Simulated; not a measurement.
Al(F)2(Cl)(NH3) (AlClF2H3N), SMILES N.[F][Al]([F])[Cl] (of its parts, which are bonded in the computed structure), neutral, multiplicity 1.

The structure is a stationary point at B3LYP-D3(BJ)/def2-SVP.

Two levels are set side by side: PBE/def2-SVPD and CAM-B3LYP/def2-SVPD. Energy differences of separate SCF runs at the same geometry; the states with an electron removed or added have multiplicity 2 and 2. Differences are taken from unrounded values.

| quantity | CAM-B3LYP |
|---|---|
| vertical ionisation energy (eV) | 11.76 |
| vertical singlet–triplet gap (eV) | 7.84 |

What does PBE give, and how far is it from CAM-B3LYP? (Estimate from the structure and the level; the computed values follow.)


```
quantity                             PBE  PBE minus CAM-B3LYP
---------------------------------  -----  -------------------
vertical ionisation energy (eV)    11.10                -0.65
vertical singlet–triplet gap (eV)   7.00                -0.85
```
